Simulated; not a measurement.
Program: an electronic-structure code. Geometries: PBE0-D4/def2-TZVP. ΔE: electronic, gas phase. CBS: MP2 limit from def2 TZ/QZ plus the TZ coupled-cluster correction, frozen cores. This one scheme is used for every species. def2 core potentials past Kr. For In outer-core shells are correlated without core-valence functions, which leaves a few kJ/mol of doubt a bond. Each species was taken in one conformer, which may not be the lowest.

`C=C[B](C)[InH2]` + NH₃ → `C=CB(C)N` + `[InH3]`  (cleavage of the B–In bond)

```tsv
species	CCSD(T)/CBS(def2) energy (Eh)
`C=C[B](C)[InH2]`	-333.52384
NH₃	-56.50880
`C=CB(C)N`	-198.51665
`[InH3]`	-191.56739
```

Q: Work out ΔE.

A: ΔE = (-198.51665) + (-191.56739) − (-333.52384) − (-56.50880) = -0.05140 Eh = -32.3 kcal/mol.

Q: What do rigid-rotor, harmonic-oscillator terms from PBE0-D4/def2-TZVP frequencies (298.15 K, 1 bar) make of the CCSD(T)/CBS value? (Best estimate.)

A: Computed: ΔZPE = -0.3 kcal/mol, ΔH = -33.6 kcal/mol, ΔS = -32 J/(mol·K), ΔG = -31.3 kcal/mol. Modes under 50 cm⁻¹ make the entropy rough.

Largest T1 diagnostic among the species: 0.014.

At CCSD(T), def2-SVP lies −7.1 kcal/mol from the extrapolated value and def2-TZVPP −1.2 kcal/mol. From PBE to PBE0 (25 % exact exchange), in def2-TZVPP and without D4, ΔE moves by −1.1 kcal/mol.

Wall-clock times of runs on species here (4 to 13 atoms): PBE0-D4/def2-TZVPP single point (4 runs), 0.46 to 2.7 s each; PBE0-D4/def2-TZVP vibrational analysis (4 runs), 7.5 s to 2.8 min each. They ran on 2 to 4 threads of various AMD EPYC and Arm Neoverse processors (where recorded). Some hosts were shared with other jobs. The program was a development build.
